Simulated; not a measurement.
Frontier orbitals of CH4FInSe, SMILES `[CH3][In]([F])[SeH]`.

Cartesian coordinates in Å:
```
C 0.9108 0.5926 -1.1912
In -0.2568 -0.1250 0.4375
F -0.0640 0.8608 2.1238
Se -1.8861 -1.9685 0.8061
H 0.8502 -0.0867 -2.0393
H 0.5389 1.5762 -1.4788
H 1.9448 0.6868 -0.8603
H -2.0380 -1.5361 2.2024
```

Total charge 0; spin multiplicity 1. Correlated methods include outer-core shells of In, Se, which these sets cover unevenly. Scalar relativity is left out up to krypton. In takes the def2 core potential. Geometry: relaxed with PBE0-D4/def2-TZVP. It is one conformer, not always the lowest. Basis def2-TZVPP.

Orbital energies of one run (eV). Highest occupied ones, from the top: -9.60, -10.34, -11.68, -12.60, -12.68, -13.29, -14.45, -14.46, -14.66, -22.11, -22.40, -24.30, -24.41, -24.45. Empty: 0.62, 0.67, 1.77, 2.21, 2.72, 3.09.

Which functional gave them?
A. revPBE
B. ωB97X-V
C. CAM-B3LYP
D. PBE0

B. HOMO energies: ωB97X-V -9.60, revPBE -6.12, PBE0 -7.32, CAM-B3LYP -8.59 eV.

Wall times of runs on this molecule (8 atoms): PBE0-D4/def2-TZVPP single point, 3.3 s; wB97X-V/def2-TZVPP single point, 8.5 s; PBE0-D4/def2-TZVP relaxation, 33 s; PBE0-D4/def2-TZVP vibrational analysis, 1.9 min. They ran on 4 threads (processor not recorded). The program was a development build.
